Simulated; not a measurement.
Molecular dynamics of H7N3Si

input.yaml

```yaml
crystal:
  periodic: [false, false, false]
  atoms:
    - { symbol: Si, position_ang: [-0.271484, 0.050818, 0.3664] }
    - { symbol: H, position_ang: [0.884023, -0.230284, 1.552522] }
    - { symbol: "N", position_ang: [1.646427, 0.040649, 0.400937] }
    - { symbol: H, position_ang: [2.188069, -0.658348, -0.129156] }
    - { symbol: H, position_ang: [2.188883, 0.894953, 0.578381] }
    - { symbol: "N", position_ang: [-0.632887, 1.29257, -0.859457] }
    - { symbol: H, position_ang: [-1.636978, 1.43218, -1.020119] }
    - { symbol: H, position_ang: [-0.227812, 2.213968, -0.665114] }
    - { symbol: "N", position_ang: [-0.622726, -1.450579, -0.459805] }
    - { symbol: H, position_ang: [-1.188783, -2.158754, 0.004158] }
    - { symbol: H, position_ang: [-0.79203, -1.427173, -1.468447] }
basis:
  gaussian: { orbitals: "6-31G*" }
hamiltonian:
  xc: pbe
  dispersion: d4
md:
  timestep: 0.5
  n_steps: 200
  ensemble: nve
  temperature: 300.0
  initial_velocities: maxwell_boltzmann
  seed: 2191
```

Run as:

```bash
$ dft run input.yaml --threads 1 --pin off --max-ram 2048MiB --backend cpu --events-out ev --progress --plain --runs-dir out
```

It starts at the highest image of a converged band. Of that band: Beside the main top the profile has a ripple of under 15 meV (maxima at images 2, 5), which may be a very shallow well or noise. Neighbouring images differ by up to 2.2 eV, so the band resolves the path poorly. A vibrational analysis at the climbing image gives one clearly imaginary mode, 1366i cm⁻¹: a first-order saddle point.

Output, in part (step lines, the closing report, with atoms numbered from 0):

```
md step     0: t =     0.00 fs  T =   300.0 K  F+E_penalty+E_count = -12450.70659012 eV  E_kin = 0.349002 eV  conserved = -12450.35758812 eV  (28 SCF iters)
md step     1: t =     0.50 fs  T =   287.5 K  F+E_penalty+E_count = -12450.69157536 eV  E_kin = 0.334444 eV  conserved = -12450.35713125 eV  (32 SCF iters)
md step     2: t =     1.00 fs  T =   255.0 K  F+E_penalty+E_count = -12450.65283763 eV  E_kin = 0.296634 eV  conserved = -12450.35620342 eV  (32 SCF iters)
md step     3: t =     1.50 fs  T =   214.3 K  F+E_penalty+E_count = -12450.60450004 eV  E_kin = 0.249329 eV  conserved = -12450.35517075 eV  (32 SCF iters)
md step     4: t =     2.00 fs  T =   178.8 K  F+E_penalty+E_count = -12450.56246058 eV  E_kin = 0.208035 eV  conserved = -12450.35442570 eV  (32 SCF iters)
md step     5: t =     2.50 fs  T =   158.2 K  F+E_penalty+E_count = -12450.53826851 eV  E_kin = 0.184037 eV  conserved = -12450.35423185 eV  (32 SCF iters)
md step     6: t =     3.00 fs  T =   155.1 K  F+E_penalty+E_count = -12450.53502100 eV  E_kin = 0.180422 eV  conserved = -12450.35459916 eV  (32 SCF iters)
md step     7: t =     3.50 fs  T =   164.9 K  F+E_penalty+E_count = -12450.54713736 eV  E_kin = 0.191837 eV  conserved = -12450.35530036 eV  (32 SCF iters)
[... lines left out ...]
Total energy: -12451.97706624 eV, -457.6017169311 hartree
Atom 0 at    -0.258033     0.033130     0.176391 Å, force     2.573660    -3.511255     3.028922 eV/Å
Atom 1 at    -1.534678    -0.020079     1.175143 Å, force     1.242443     0.648449    -0.024124 eV/Å
Atom 2 at     1.651617     0.016285     0.268378 Å, force    -3.926137     0.227459    -0.548168 eV/Å
Atom 3 at     2.400275    -0.490649     0.700737 Å, force     0.078332    -0.471116     0.505455 eV/Å
Atom 4 at     1.898897     0.935838    -0.019740 Å, force     0.859781     1.117368    -0.011458 eV/Å
Atom 5 at    -0.598558     1.467401    -0.515361 Å, force    -0.398680     3.209842    -3.380365 eV/Å
Atom 6 at    -1.499090     1.847745    -0.267163 Å, force    -0.448933     0.164718     0.421695 eV/Å
Atom 7 at    -0.485102     1.670894    -1.535579 Å, force     0.399524    -0.197242     0.883843 eV/Å
Atom 8 at    -0.543297    -1.559806    -0.330158 Å, force    -1.621034     0.298087    -0.292135 eV/Å
Atom 9 at    -1.589749    -1.708674    -0.195401 Å, force     1.960831    -1.154128    -0.302449 eV/Å
Atom 10 at     0.197158    -2.248769    -0.452765 Å, force    -0.719786    -0.332184    -0.281217 eV/Å
Dipole moment:    -0.036054     0.056013    -0.246562 e Å
```

The steps, from the saved trajectory:

| time (fs) | T (K) | potential energy less start (eV) | conserved less start (meV/atom) |
| --- | --- | --- | --- |
| 0 | 300 | 0.000 | 0.00 |
| 3 | 155 | 0.172 | 0.27 |
| 6 | 134 | 0.195 | 0.17 |
| 9 | 191 | 0.128 | 0.07 |
| 12 | 129 | 0.202 | 0.31 |
| 15 | 258 | 0.050 | 0.11 |
| 18 | 520 | -0.254 | 0.21 |
| 21 | 1092 | -0.919 | 0.24 |
| 24 | 1811 | -1.759 | -0.11 |
| 27 | 1963 | -1.934 | 0.07 |
| 30 | 1749 | -1.685 | 0.09 |
| 33 | 1370 | -1.245 | 0.04 |
| 36 | 969 | -0.775 | 0.27 |
| 39 | 915 | -0.715 | 0.08 |
| 42 | 816 | -0.600 | 0.08 |
| 45 | 1226 | -1.075 | 0.14 |
| 48 | 1876 | -1.835 | -0.14 |
| 51 | 1585 | -1.494 | 0.14 |
| 54 | 1322 | -1.186 | 0.19 |
| 57 | 1389 | -1.265 | 0.11 |
| 60 | 1689 | -1.616 | 0.01 |
| 63 | 1380 | -1.259 | -0.26 |
| 66 | 950 | -0.757 | -0.07 |
| 69 | 1032 | -0.850 | 0.11 |
| 72 | 928 | -0.729 | 0.16 |
| 75 | 1123 | -0.956 | 0.13 |
| 78 | 1482 | -1.374 | 0.17 |
| 81 | 1944 | -1.913 | -0.09 |
| 84 | 1769 | -1.707 | 0.12 |
| 87 | 1437 | -1.322 | 0.06 |
| 90 | 1021 | -0.837 | 0.22 |
| 93 | 962 | -0.768 | 0.16 |
| 96 | 1166 | -1.006 | 0.13 |
| 99 | 1356 | -1.227 | 0.11 |

The run went to its last step. The conserved energy stayed within 0.62 meV per atom of its start (net change 0.14 meV per atom), so the integration is sound. The kinetic energy rose, since the run started high on the potential surface and went downhill. A run of 0.1 ps of so small a system gives no equilibrium averages. The orbitals stay closed-shell, which can raise the energy where a bond breaks towards radicals; this wasn't checked here.

Between its relaxed ends the band would form H2–N3 and break Si1–H2, Si1–N3. These pairs go: H2–N3 1.41 → 3.31 Å, Si1–H2 1.68 → 1.62 Å, Si1–N3 1.92 → 1.91 Å. In the last frame they stand as before the step (other bonds may differ from the relaxed reactants and products). These pairs come and go: their bonding changes 8 times, last at 97 of 100 fs, so the outcome isn't settled. It ends as one piece, H7N3Si. Pairs count as bonded within 1.25 times the sum of covalent radii (0.12 Å more for H–H).

Last frame:

```xyz
11
Properties=species:S:1:pos:R:3
Si -0.258 0.033 0.176
H -1.535 -0.020 1.175
N 1.652 0.016 0.268
H 2.400 -0.491 0.701
H 1.899 0.936 -0.020
N -0.599 1.467 -0.515
H -1.499 1.848 -0.267
H -0.485 1.671 -1.536
N -0.543 -1.560 -0.330
H -1.590 -1.709 -0.195
H 0.197 -2.249 -0.453
```

The run took 8.6 min on 1 thread of Arm Neoverse V1, on a shared host, peak memory 0.11 GiB.
